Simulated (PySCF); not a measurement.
C4H7ClSi, SMILES [SiH3]C(C)=C=CCl. Heavy atoms are numbered as in [CH3:1][C:2]([SiH3:3])=[C:4]=[CH:5][Cl:6]. Hydrogens are named by the atom that carries them.

The structure is a stationary point at B3LYP-D3(BJ)/def2-SVP. This is a generated structure with no PubChem entry under its InChIKey; it may be hypothetical.

These are M06-2X/def2-TZVP (PySCF) values and carry that method's errors.

ESP charges are fitted to the potential on shells at 1.4 to 2.0 van der Waals radii. Atomic charges (e), one atom of each kind:

```csv
atom,Löwdin,meta-Löwdin,IAO,Mulliken,ESP fit
C1 (CH3),-0.27,-0.32,-0.40,-0.44,-0.63
C2,-0.28,-0.22,-0.28,-0.12,0.17
Si3 (SiH3),0.33,0.52,0.66,0.22,0.07
C4,-0.10,0.00,0.01,0.03,0.01
C5 (CH),?,-0.17,-0.22,-0.20,-0.32
Cl6,0.33,-0.06,-0.04,-0.09,-0.05
H on C1,?,0.12,0.15,0.16,0.19
H on Si3,?,-0.09,-0.13,-0.02,-0.02
H on C5,?,0.15,0.18,0.17,0.23
```

Problem. Some entries are withheld; supply them. (Estimate from the structure and the level; the computed values follow.)

Solution. 
- C5 (CH), Löwdin: -0.46
- H on C1, Löwdin: 0.14
- H on Si3, Löwdin: -0.03
- H on C5, Löwdin: 0.14

Computed Mayer and Wiberg (Löwdin basis) orders of the bonds:
| bond | Mayer | Wiberg |
|---|---|---|
| C1–C2 | 0.88 | 1.24 |
| C2–Si3 | 0.93 | 1.02 |
| C2–C4 | 1.86 | 1.96 |
| C4–C5 | 1.94 | 2.09 |
| C5–Cl6 | 1.12 | 1.65 |
